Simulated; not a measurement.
Exchange energies: the exact (Fock) value of the Kohn-Sham orbitals and density-functional approximations, as 100 (|E| - |E exact|)/|E exact|, negative where the magnitude is too small. Species: Am [Rn] 5f7 7s2; Ti4+ [Ar]; Eu2+ [Xe] 4f7; Ne3+ [He] 2s2 2p3. Method: non-relativistic Kohn-Sham, PBE, spin-polarised, spherical densities, point nucleus; computed with a radial shooting solver on a logarithmic mesh with Libxc functionals. Every spin shell is full or empty, so the densities are truly spherical. Functionals are evaluated on that one density, not self-consistently.

| functional | Am | Ti4+ | Eu2+ | Ne3+ |
|---|---|---|---|---|
| exact (hartree) | -454.764 | -39.6727 | -230.091 | -10.4797 |
| LDA | -3.51 | -7.29 | -4.21 | -10.15 |
| PBE | -0.33 | -0.56 | -0.25 | -0.89 |
| PBEsol | -1.67 | -3.26 | -1.91 | -4.39 |
| WC | -0.57 | -1.44 | -0.61 | -2.34 |
| B86b | -0.01 | +0.03 | +0.13 | -0.16 |
| G96 | +0.48 | +0.14 | +0.54 | -0.11 |
| EV93 | -0.55 | +0.75 | -0.29 | +2.48 |
| TPSS | -0.46 | +0.12 | -0.23 | +0.23 |
| revTPSS | -0.88 | -0.60 | -0.80 | -0.23 |
| r2SCAN | -0.22 | 0.00 | -0.04 | -0.13 |
| Tao-Mo | -0.82 | -0.30 | -0.70 | +0.07 |
| MVS | +0.04 | -0.18 | +0.15 | -0.33 |

Time and hardware: 4 timed runs behind this took 0.16 to 0.51 s of wall time each, on one thread (processor not recorded).
